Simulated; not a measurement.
Cf V, configuration [Rn] 5f8.

Method: non-relativistic Kohn-Sham, BLYP, spin-unpolarised, spherical densities, point nucleus; relativity is left out, which matters for an element this heavy; computed with a radial shooting solver on a logarithmic mesh with Libxc functionals.

Energy parts (eV):
part                       energy
total                  -811428.86
kinetic                 811302.38
electron-nucleus      -1920985.54
Hartree                 311381.86
exchange-correlation    -13127.56

Orbitals (lengths in bohr, moments of r in powers of bohr):
[
 {"orbital": "1s", "occ.": "2", "eigenvalue (eV)": "-114601.4", "<r^2>": "0.0003177"},
 {"orbital": "2s", "occ.": "2", "eigenvalue (eV)": "-20170.49", "<r^2>": "0.004855"},
 {"orbital": "2p", "occ.": "6", "eigenvalue (eV)": "-19559.78", "<r^2>": "0.003558"},
 {"orbital": "3s", "occ.": "2", "eigenvalue (eV)": "-5221.552", "<r^2>": "0.02897"},
 {"orbital": "3p", "occ.": "6", "eigenvalue (eV)": "-4918.456", "<r^2>": "0.02634"},
 {"orbital": "3d", "occ.": "10", "eigenvalue (eV)": "-4351.829", "<r^2>": "0.01980"},
 {"orbital": "4s", "occ.": "2", "eigenvalue (eV)": "-1392.503", "<r^2>": "0.1273"},
 {"orbital": "4p", "occ.": "6", "eigenvalue (eV)": "-1249.354", "<r^2>": "0.1269"},
 {"orbital": "4d", "occ.": "10", "eigenvalue (eV)": "-981.4933", "<r^2>": "0.1239"},
 {"orbital": "4f", "occ.": "14", "eigenvalue (eV)": "-607.7540", "<r^2>": "0.1121"},
 {"orbital": "5s", "occ.": "2", "eigenvalue (eV)": "-338.8794", "<r^2>": "0.5179"},
 {"orbital": "5p", "occ.": "6", "eigenvalue (eV)": "-281.0092", "<r^2>": "0.5581"},
 {"orbital": "5d", "occ.": "10", "eigenvalue (eV)": "-178.4184", "<r^2>": "0.6722"},
 {"orbital": "6s", "occ.": "2", "eigenvalue (eV)": "-78.7477", "<r^2>": "2.463"},
 {"orbital": "6p", "occ.": "6", "eigenvalue (eV)": "-61.6908", "<r^2>": "2.998"},
 {"orbital": "5f", "occ.": "8", "eigenvalue (eV)": "-57.4409", "<r^2>": "1.207"}
]

The highest occupied level is 5f at -57.441 eV. For comparison, the ionisation energy in NIST's Atomic Spectra Database is 52 eV (theoretical). In exact Kohn-Sham theory the highest level is minus the ionisation energy, but local and semilocal functionals leave it too shallow, through self-interaction and a potential that decays too fast; potentials with the right tail come closer. Virial ratio -V/T = 2.00016. Summed over all electrons, <r^2> = 47.95 bohr^2, which gives a Langevin (diamagnetic) susceptibility term of -38 x 10^-6 cm^3/mol.

Beside tabulated values, note that spin-unpolarised runs miss the spin-polarisation part of the exchange energy of open shells.

Time and hardware: the calculation behind this needed 0.13 s of wall time on one thread (processor not recorded).
